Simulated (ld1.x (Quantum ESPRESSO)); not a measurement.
# Al: RRKJ pseudisation with PBEsol, non-relativistic reference atom.

- Element: aluminium
- Generator: ld1.x (Quantum ESPRESSO) 7.5
- Type: norm-conserving RRKJ (Kleinman–Bylander form)
- Functional: PBEsol
- Relativity: non-relativistic
- Frozen core: [Ne]
- Valence charge: 3
- Reference configuration: 3s1.5 3p0 (charge +1.5)
- Partial waves: 3s (bound): rc 1.55 bohr; 3p (bound, empty): rc 2.15 bohr; 3d channel at 0.25 Ry: rc 2.20 bohr
- Local potential: the d channel
- Core correction: a·sin(br)/r model core, default radius (core density twice the valence density)
- rho0: 0.005

All-electron outer shells of the reference configuration (PBEsol, non-relativistic, ld1.x):

| shell | level (eV) | outermost node (bohr) | outermost maximum (bohr) |
| --- | --- | --- | --- |
| 3s | -19.12 | 0.80 | 1.98 |
| 3p | -13.02 | 0.81 | 2.30 |

(1) Does the generator finish with these settings?

Answers

(1) No. ld1.x (Quantum ESPRESSO) 7.5 stopped with "compute_chi: n is too large": the Bessel-function wave could not be built (negative determinant in compute_phi), and the routine for χ then failed on it.

Run time: the run behind this lasted 0.06 s of wall time on one thread (processor not recorded).
